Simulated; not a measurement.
The gradient vanishes at this geometry of PH5 (point group C4v).

```xyz
6

P      0.0000     0.0000    -0.0684
H      0.0000     0.0000     1.3574
H      1.4905     0.0000    -0.3223
H      0.0000     1.4905    -0.3223
H     -1.4905     0.0000    -0.3223
H      0.0000    -1.4905    -0.3223
```
Charge 0, spin multiplicity 1.

Question: Minimum or saddle, according to frozen-core MP2/6-31G, restricted?

Answer: First-order saddle, 269i cm⁻¹. Harmonic wavenumbers (cm⁻¹): 269i, 1028, 1028, 1037, 1322, 1322 (the lowest ones). The lowest imaginary mode moves mainly H4, H3, H6, H5. Stepping along it and relaxing lowers the energy by 1.58 kcal/mol: the bonds are kept, as the stereoisomer [H][P@TB15]([H])([H])([H])[H], in a shape that is trigonal bipyramidal (that point against this one: H–P 1.46/1.55 against 1.43/1.51 Å; sorted bond angles differing by up to 41°), and the point group is then D3h (minimum).
